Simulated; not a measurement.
Consider the ligand exchange at the Si–N bond: `C[Si]1(N)CO1` + H₂S → `C[Si]1(S)CO1` + NH₃.

Computed with an electronic-structure code on PBE0-D4/def2-TZVP structures; ΔE is electronic, products minus reactants. CBS: MP2 limit from def2 TZ/QZ plus the TZ coupled-cluster correction, frozen cores. This one scheme is used for every species. Functionals use def2-TZVPP. B3LYP here is the variant with VWN-RPA as its local correlation; programs differ in this. Each species was taken in one conformer, which may not be the lowest.

```csv
level,ΔE (kJ/mol),difference from CCSD(T)/CBS
PBE-D4,-11.0,-9.7
r2SCAN-D4,-4.6,-3.3
PBE0-D4,-6.9,-5.6
B3LYP-D4,0.2,1.5
ωB97M-V,1.4,2.7
PBE,-9.4,-8.1
PBE0,-5.3,-4.0
B3LYP,3.1,4.4
HF/def2-TZVPP,13.0,14.3
MP2/def2-TZVPP,-2.9,-1.6
CCSD(T)/def2-TZVPP,0.4,1.7
HF/def2-QZVPP,14.0,15.3
MP2/def2-QZVPP,-3.5,-2.2
SCS-MP2/def2-QZVPP,0.5,1.8
MP2/CBS(def2),-4.6,-3.3
CCSD/CBS(def2),2.3,3.6
CCSD(T)/CBS,-1.3,0
```

Largest T1 diagnostic among the species: 0.012.

In def2-TZVPP, CCSD(T) changes the Hartree–Fock value by −12.6 kJ/mol (the triples alone add −3.6 kJ/mol) and MP2 changes it by −15.9 kJ/mol. From PBE to PBE0 (25 % exact exchange), in def2-TZVPP and without D4, ΔE moves by +4.1 kJ/mol.

CCSD(T)/CBS has its own doubt, a few kJ/mol and more with outer-core shells, so smaller differences from it don't rank the levels.

Wall times of runs on species here (3 to 12 atoms): B97M-V/def2-TZVPP single point (3 runs), 0.55 to 9 s each; CCSD(T)/def2-TZVPP single point (4 runs), 0.3 s to 3 min each. They ran on 2 to 4 threads of various AMD EPYC and Arm Neoverse processors (where recorded). Some hosts were shared with other jobs. The program was a development build.
